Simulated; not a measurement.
Cs+, 54 electrons, occupied as [Kr] 4d9 5s2 5p6 6p1 (not the ground configuration). Method: Dirac Kohn-Sham, PBE, spin-unpolarised, spherical densities, point nucleus; open shells fill j = l - 1/2 first; computed with a radial shooting solver on a logarithmic mesh with Libxc functionals.

Normalised radial functions P(r) = r R(r) (large component), r in bohr:

```
   r/bohr * 4d5/2 (the largest magnitude, 1.22, reaches the edge; | marks zero)
 0.001061                             *
 0.001245                             *
  0.00145                             *
 0.001701                             *
 0.001981                             *
 0.002324                             *
 0.002706                             *
 0.003176                             *
 0.003697                             *
 0.004338                             *
  0.00505                             *
 0.005927                             *
   0.0069                             *
 0.008097                             *
 0.009426                             *
  0.01106                             *
  0.01288                             *
  0.01511                             *
  0.01759                             *
  0.02065                             *
  0.02403                             |*
   0.0282                             |*
  0.03283                             |*
  0.03853                             | *
  0.04486                             | *
  0.05264                             |  *
  0.06128                             |   *
  0.07191                             |     *
  0.08372                             |       *
  0.09825                             |         *
   0.1144                             |           *
   0.1342                             |            *
   0.1563                             |              *
   0.1834                             |              *
   0.2135                             |             *
   0.2505                             |          *
   0.2916                             |     *
   0.3422                            *|
   0.3984                     *       |
   0.4675             *               |
   0.5443       *                     |
   0.6387   *                         |
   0.7436  *                          |
   0.8726    *                        |
    1.016        *                    |
    1.192             *               |
    1.388                  *          |
    1.629                       *     |
    1.896                         *   |
    2.225                           * |
     2.59                            *|
     3.04                             *
    3.539                             *
    4.153                             *
    4.834                             *
    5.673                             *
    6.604                             *
     7.75                             *
    9.023                             *
    10.59                             *
    12.33                             *
    14.46                             *
    16.84                             *
```

4d5/2: eigenvalue -91.860 eV, 1 radial node at r = 0.335 bohr, <r> = 0.826 bohr, 90 % of the charge inside 1.25 bohr.

Time and hardware: the calculation behind this took 0.15 s of wall time on one thread (processor not recorded).
